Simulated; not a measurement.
`[F][In]([Cl])[O][SiH3]` + `CC[AsH][SiH3]` → `[SiH3]C[AsH][SiH3]` + `C[O][In]([F])[Cl]`  (redistribution)

Computed with an electronic-structure code on PBE0-D4/def2-TZVP structures; ΔE is electronic, products minus reactants. CCSD(T)/CBS adds triple-zeta CCSD(T) − MP2 to the extrapolated MP2 energy (def2 sets, frozen cores). Functionals use def2-TZVPP. Elements past krypton have def2 core potentials. For As, In outer-core shells are correlated without core-valence functions, which leaves a few kJ/mol of doubt a bond. Scalar relativity is left out up to krypton. One conformer a species, not always the lowest.

```json
{"level": "PBE", "ΔE (kJ/mol)": "137.3"}
{"level": "PBE0", "ΔE (kJ/mol)": "147.4"}
{"level": "HF/def2-TZVPP", "ΔE (kJ/mol)": "173.5"}
{"level": "CCSD/CBS(def2)", "ΔE (kJ/mol)": "162.0"}
```

(1) What does CCSD(T)/CBS give? (Estimate.)

Largest T1 diagnostic among the species: 0.016.

Results:

(1) The calculation gave: +158.7 kJ/mol. The listed levels differ from it by -21.4, -11.3, 14.8, 3.3 kJ/mol.

In def2-TZVPP, CCSD(T) changes the Hartree–Fock value by −16.2 kJ/mol (the triples alone add −3.3 kJ/mol) and MP2 changes it by −9.9 kJ/mol. From PBE to PBE0 (25 % exact exchange), in def2-TZVPP and without D4, ΔE moves by +10.1 kJ/mol.

CCSD(T)/CBS has its own doubt, a few kJ/mol and more with outer-core shells, so smaller differences from it don't rank the levels.

Wall-clock times of runs on species here (8 to 13 atoms): PBE0-D4/def2-TZVPP single point (4 runs), 2.7 to 6 s each; CCSD(T)/def2-TZVPP single point (4 runs), 2.9 to 6.6 min each. They ran on 4 threads of Arm Neoverse V1 or Arm Neoverse V2 (where recorded). Some hosts were shared, so the times are rough. The program was a development build.
